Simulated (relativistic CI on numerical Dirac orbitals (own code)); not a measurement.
# Inner-shell lines of Ti⁵⁺

Computed by Dirac-Coulomb-Breit CI, orbitals from a KLI potential per configuration, model QED (radiative potential, 1s self-energy scaled to tabulated hydrogen-like ionisation energies), valence Slater integrals scaled by 0.85 (own radial code, finite nucleus).

Configuration list (outside the closed core 1s2 2p6): 2s2 3s2 3p5, 2s 3s2 3p6, 2s 3s2 3p5 4p, 2s2 3s 3p6, 2s 3s 3p6 4p. Levels of other configurations are missing.

The table holds the strongest lines. The upper levels have an inner-shell vacancy. Auger decay, open to those above the ionisation limit, is not computed, and radiative decays to configurations outside the model are missing too. Absolute energies can be off by a few tenths of a per cent, so close lines can change order. LS names give the leading component, which can be well under half, for lower levels too. Brackets number the levels in order of energy.

```csv
λ (Å),Upper,Lower,A (s⁻¹),gA (s⁻¹)
23.0816,2s 3s2 3p6 2S_1/2 [4],2s2 3s2 3p5 2P°_1/2 [2],8.93e+11,1.79e+12
23.0502,2s 3s2 3p6 2S_1/2 [4],2s2 3s2 3p5 2P°_3/2 [1],1.72e+12,3.44e+12
20.2974,2s 3s 3p6 4p 4P°_1/2 [23],2s2 3s 3p6 2S_1/2 [3],1.27e+09,2.55e+09
20.2962,2s 3s2 3p5 4p 2S_1/2 [8],2s2 3s2 3p5 2P°_1/2 [2],4.10e+10,8.20e+10
20.2958,2s 3s 3p6 4p 4P°_3/2 [24],2s2 3s 3p6 2S_1/2 [3],4.26e+09,1.70e+10
20.2906,2s 3s2 3p5 4p 4D_3/2 [9],2s2 3s2 3p5 2P°_1/2 [2],3.16e+09,1.26e+10
20.273,2s 3s 3p6 4p 2P°_3/2 [26],2s2 3s 3p6 2S_1/2 [3],2.26e+11,9.05e+11
20.2728,2s 3s2 3p5 4p 4D_5/2 [7],2s2 3s2 3p5 2P°_3/2 [1],2.91e+10,1.75e+11
20.2719,2s 3s2 3p5 4p 2S_1/2 [8],2s2 3s2 3p5 2P°_3/2 [1],2.64e+11,5.29e+11
20.2713,2s 3s 3p6 4p 2P°_1/2 [27],2s2 3s 3p6 2S_1/2 [3],2.28e+11,4.56e+11
20.2702,2s 3s2 3p5 4p 2P_3/2 [13],2s2 3s2 3p5 2P°_1/2 [2],4.54e+08,1.82e+09
20.2671,2s 3s2 3p5 4p 2D_3/2 [14],2s2 3s2 3p5 2P°_1/2 [2],6.46e+10,2.58e+11
20.2663,2s 3s2 3p5 4p 4D_3/2 [9],2s2 3s2 3p5 2P°_3/2 [1],5.92e+09,2.37e+10
20.2619,2s 3s2 3p5 4p 4P_1/2 [15],2s2 3s2 3p5 2P°_1/2 [2],1.59e+10,3.19e+10
20.2593,2s 3s2 3p5 4p 4D_1/2 [10],2s2 3s2 3p5 2P°_3/2 [1],2.94e+09,5.88e+09
20.2569,2s 3s2 3p5 4p 2D_5/2 [11],2s2 3s2 3p5 2P°_3/2 [1],2.51e+11,1.51e+12
20.2541,2s 3s2 3p5 4p 4P_3/2 [16],2s2 3s2 3p5 2P°_1/2 [2],7.81e+10,3.12e+11
20.2516,2s 3s2 3p5 4p 2P_1/2 [17],2s2 3s2 3p5 2P°_1/2 [2],1.30e+11,2.61e+11
20.2463,2s 3s2 3p5 4p 4P_5/2 [12],2s2 3s2 3p5 2P°_3/2 [1],2.53e+10,1.52e+11
20.2461,2s 3s2 3p5 4p 2P_3/2 [13],2s2 3s2 3p5 2P°_3/2 [1],2.16e+11,8.63e+11
20.2429,2s 3s2 3p5 4p 2D_3/2 [14],2s2 3s2 3p5 2P°_3/2 [1],4.23e+10,1.69e+11
20.2421,2s 3s2 3p5 4p 2D_3/2 [18],2s2 3s2 3p5 2P°_1/2 [2],1.37e+11,5.48e+11
20.2377,2s 3s2 3p5 4p 4P_1/2 [15],2s2 3s2 3p5 2P°_3/2 [1],2.05e+10,4.10e+10
20.2299,2s 3s2 3p5 4p 4P_3/2 [16],2s2 3s2 3p5 2P°_3/2 [1],1.86e+10,7.45e+10
20.2274,2s 3s2 3p5 4p 2P_1/2 [17],2s2 3s2 3p5 2P°_3/2 [1],5.12e+09,1.02e+10
20.2209,2s 3s2 3p5 4p 2P_1/2 [20],2s2 3s2 3p5 2P°_1/2 [2],1.35e+11,2.70e+11
20.2192,2s 3s2 3p5 4p 2P_3/2 [21],2s2 3s2 3p5 2P°_1/2 [2],4.59e+10,1.84e+11
20.218,2s 3s2 3p5 4p 2D_3/2 [18],2s2 3s2 3p5 2P°_3/2 [1],1.94e+09,7.74e+09
20.2113,2s 3s2 3p5 4p 2D_5/2 [19],2s2 3s2 3p5 2P°_3/2 [1],2.13e+10,1.28e+11
20.1968,2s 3s2 3p5 4p 2P_1/2 [20],2s2 3s2 3p5 2P°_3/2 [1],3.92e+10,7.85e+10
20.1952,2s 3s2 3p5 4p 2P_3/2 [21],2s2 3s2 3p5 2P°_3/2 [1],5.30e+10,2.12e+11
20.1531,2s 3s2 3p5 4p 2S_1/2 [22],2s2 3s2 3p5 2P°_1/2 [2],3.31e+10,6.62e+10
20.1527,2s 3s 3p6 4p 2P°_1/2 [28],2s2 3s 3p6 2S_1/2 [3],8.69e+10,1.74e+11
20.147,2s 3s 3p6 4p 2P°_3/2 [29],2s2 3s 3p6 2S_1/2 [3],8.43e+10,3.37e+11
20.1292,2s 3s2 3p5 4p 2S_1/2 [22],2s2 3s2 3p5 2P°_3/2 [1],3.87e+10,7.75e+10
```

Cost: the calculation behind this took 0.18 s on one thread (processor not recorded).
